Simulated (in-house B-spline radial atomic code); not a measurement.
Ionisation energies along the 88-electron series, configuration 1s2 2s2 2p6 3s2 3p6 3d10 4s2 4p6 4d10 4f14 5s2 5p6 5d10 5f5/2(6) 5f7/2(2) 6s2, as differences of self-consistent energies. Dirac energy differences include first-order Breit, QED and recoil terms. NIST's values go from ground level to ground level; the uncertainty of those that are theory runs from under 0.1 % in few-electron ions to several per cent in heavy many-electron ones. Computed with an all-electron radial atomic-structure program (B-spline basis): Dirac-Hartree-Fock, jj configuration that fills j = l - 1/2 first, finite nuclei.

For ions that NIST doesn't list, the configuration is carried over from the isoelectronic series.

A number in brackets counts the electrons of a j subshell.

| ion | configuration after | ionisation energy (eV) | IE/(q+1)² (eV) | -ε less Coulomb ΔSCF (eV) | Breit and QED recoil part (eV) | tabulated value (eV) | tabulated kind | computed minus tabulated (eV) |
| --- | --- | --- | --- | --- | --- | --- | --- | --- |
| Lr15+ | [Xe] 4f14 5d10 5f5/2(6) 5f7/2(1) 6s2 | 289.6 | 1.1312 | 1.5346 | 0.18122 | 322 | tabulated theory | -32.4 |
| Rf16+ | [Xe] 4f14 5d10 5f5/2(6) 5f7/2(1) 6s2 | 321.0 | 1.1106 | 1.5392 | 0.18704 | - | - | - |
| Db17+ | [Xe] 4f14 5d10 5f5/2(6) 5f7/2(1) 6s2 | 353.6 | 1.0913 | 1.5444 | 0.19199 | - | - | - |
| Sg18+ | [Xe] 4f14 5d10 5f5/2(6) 5f7/2(1) 6s2 | 387.4 | 1.0732 | 1.5499 | 0.19606 | - | - | - |
| Bh19+ | [Xe] 4f14 5d10 5f5/2(6) 5f7/2(1) 6s2 | 422.4 | 1.0561 | 1.5556 | 0.19924 | - | - | - |
| Hs20+ | [Xe] 4f14 5d10 5f5/2(6) 5f7/2(1) 6s2 | 458.6 | 1.04 | 1.5613 | 0.20153 | - | - | - |
| Mt21+ | [Xe] 4f14 5d10 5f5/2(6) 5f7/2(1) 6s2 | 496.0 | 1.0249 | 1.5672 | 0.20288 | - | - | - |

Cost: 14 timed runs behind this needed 0.92 to 1.6 s of wall time each (median 1.3 s), on one thread (processor not recorded).
